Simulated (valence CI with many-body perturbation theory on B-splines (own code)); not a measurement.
## Es66+ in brief

Calculated by configuration interaction combined with many-body perturbation theory (CI+MBPT): five valence electrons over a frozen Dirac-Fock core [Ar] 3d10, radial functions for each j: 11 s, 11 p, 10 d, 8 f, 5 g, 2 h, with the one-electron correlation potential Σ1, the two-electron term Σ2, the three-electron term Σ3, Breit, model QED; selected CI, second order for the rest, scaled by the run's own slope (own B-spline code, finite nucleus).

The last digits are not significant, and no measured levels were compared; by estimate large intervals hold to a few tenths of a per cent, small ones and those within an open d or f shell to about a per cent. Among the levels kept, up to 2100 cm⁻¹ of a level comes from second order outside the variational space, and about a tenth of that is noise between levels of different J, which matters for small intervals.

Levels are named by their leading jj configuration (3d3/2^4 stands for four electrons in 3d with j = 3/2), which in mixed levels can hold well under half, so a name can repeat and another be missing.

Rates and lifetimes use the calculated energies. Strong lines usually hold to 10 to 20 %, long lifetimes can be off by a factor of two.

(1) What is the ground level?

(2) Name the longest-lived excited levels whose lifetime is computed, and their main decay.

(3) Among levels below 11574 × 10³ cm⁻¹, which E1 lines absorb most strongly from the ground level?

(4) How well does LS coupling describe the low levels?

(5) Where does the other parity begin?

Answers

(1) (4s^2 4p1/2^2 4p3/2) J=3/2, composition 49 % 4s2 4p3 2P° + 27 % 4s2 4p3 2D° + 23 % 4s2 4p3 4S°, g = 1.333.

(2) (4s^2 4p1/2 4p3/2 4d5/2) J=9/2 at 6459.3 × 10³ cm⁻¹ lives 8.17 ns, mostly by E2 to (4s^2 4p1/2^2 4d5/2) J=5/2; (4s^2 4p1/2 4p3/2^2) J=5/2 at 3732.2 × 10³ cm⁻¹ lives 3.25 ns, mostly by M1 to (4s^2 4p1/2^2 4p3/2) J=3/2; (4s^2 4p1/2 4p3/2^2) J=1/2 at 3817.6 × 10³ cm⁻¹ lives 1.82 ns, mostly by M1 to (4s^2 4p1/2^2 4p3/2) J=3/2.

(3) to (4s^2 4p1/2 4p3/2 4d3/2) J=5/2 at 1.696 nm, f = 0.850; to (4s^2 4p1/2 4p3/2 4d3/2) J=3/2 at 1.688 nm, f = 0.811; to (4s 4p1/2^2 4p3/2^2) J=3/2 at 1.902 nm, f = 0.342.

(4) Among the lowest 20 levels the leading LS term, summed over configurations, holds 55 % on average. For single configurations the figures are 54 % in LS and 98 % in jj coupling. Terms mix most in the J = 5/2 level at 2826.0 × 10³ cm⁻¹, where the leading one holds 36 %.

(5) At (4s^2 4p1/2^2 4d3/2) J=3/2, 1991.7 × 10³ cm⁻¹.

The calculation behind this needed 7.2 min of wall time on one thread of Intel Xeon Platinum 8259CL (Skylake/Cascade Lake). The host was shared with other jobs, which can slow a run.
